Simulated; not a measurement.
Calculated with an electronic-structure code (gas phase, PBE0-D4/def2-TZVP geometries, no zero-point term in ΔE). CCSD(T)/CBS is the MP2 limit (def2-TZVPP, def2-QZVPP) plus CCSD(T) − MP2 in def2-TZVPP, frozen cores. DFT in def2-TZVPP. B3LYP here is the variant with VWN-RPA as its local correlation; programs differ in this. For Br, Ga outer-core shells are correlated without core-valence functions, which leaves a few kJ/mol of doubt a bond. Scalar relativity is left out up to krypton. Each species was taken in one conformer, which may not be the lowest.

Reaction (redistribution): `[OH][Ga]([OH])[Br]` + `B[SiH2]CF` → `[OH][Ga]([OH])[F]` + `B[SiH2]CBr`

`[OH][Ga]([OH])[Br]`:

Cartesian coordinates in Å:
```
O -0.193 0.393 1.447
Ga 0.186 0.067 -0.254
O -0.771 -1.133 -1.130
Br 1.860 1.146 -1.332
H 0.372 1.057 1.849
H -1.454 -1.529 -0.580
```

`B[SiH2]CF`:

Cartesian coordinates in Å:
```
B -0.461 -1.320 -1.236
Si 0.416 0.322 -0.477
C -0.067 0.638 1.331
F 0.555 1.777 1.831
H -0.248 -1.626 -2.373
H -1.195 -2.026 -0.609
H 0.035 1.507 -1.297
H 1.897 0.164 -0.564
H -1.150 0.773 1.428
H 0.217 -0.210 1.965
```

`[OH][Ga]([OH])[F]`:

Cartesian coordinates in Å:
```
O 0.668 -0.714 -1.146
Ga -0.342 0.047 0.091
O 0.315 0.943 1.458
F -2.075 -0.087 -0.036
H 0.159 -1.163 -1.826
H 1.275 0.973 1.459
```

`B[SiH2]CBr`:

Z-matrix (Å, degrees):
```
Si
C 1 1.884
B 1 2.011 2 113.4
H 1 1.490 2 108.5 3 121.2
H 1 1.490 2 108.6 3 -121.4
Br 2 1.946 1 110.8 3 -179.9
H 2 1.090 1 112.2 3 61.3
H 2 1.090 1 112.2 3 -61.1
H 3 1.196 1 123.7 2 0.5
H 3 1.197 1 119.1 2 -179.6
```

| level | ΔE (kcal/mol) | difference from CCSD(T)/CBS |
| --- | --- | --- |
| PBE-D4 | 0.2 | 2.0 |
| r2SCAN-D4 | 0.1 | 1.9 |
| PBE0-D4 | 0.7 | 2.5 |
| ωB97X-V | -0.1 | 1.7 |
| ωB97M-V | -0.1 | 1.7 |
| r2SCAN | 0.1 | 1.9 |
| PBE0 | 0.9 | 2.7 |
| B3LYP | 0.7 | 2.5 |
| MP2/def2-TZVPP | -4.5 | -2.7 |
| SCS-MP2/def2-TZVPP | -3.7 | -1.9 |
| CCSD(T)/def2-TZVPP | -2.3 | -0.5 |
| HF/def2-QZVPP | 1.8 | 3.6 |
| MP2/def2-QZVPP | -4.4 | -2.6 |
| SCS-MP2/def2-QZVPP | -3.8 | -2.0 |
| MP2/CBS(def2) | -4.0 | -2.2 |
| CCSD/CBS(def2) | -1.3 | 0.5 |
| CCSD(T)/CBS | -1.8 | 0 |

Largest T1 diagnostic among the species: 0.014.

In def2-TZVPP, CCSD(T) changes the Hartree–Fock value by −4.8 kcal/mol (the triples alone add −0.5 kcal/mol) and MP2 changes it by −6.9 kcal/mol.

CCSD(T)/CBS has its own doubt, a few kJ/mol and more with outer-core shells, so smaller differences from it don't rank the levels.

Wall-clock times of runs on species here (6 to 10 atoms): PBE-D4/def2-TZVPP single point (4 runs), 0.7 to 16 s each; r2SCAN-D4/def2-TZVPP single point (4 runs), 1.1 to 9 s each; B97M-V/def2-TZVPP single point (3 runs), 1.9 to 28 s each; wB97M-V/def2-TZVPP single point (4 runs), 2.8 to 14 s each; PBE0-D4/def2-TZVP relaxation (4 runs), 7 s to 2.6 min each; PBE0-D4/def2-TZVP vibrational analysis (3 runs), 27 s to 1.9 min each. They ran on 2 to 4 threads of AMD EPYC 9R45 or Arm Neoverse V2 (where recorded). Some hosts were shared, and the program was a development build.
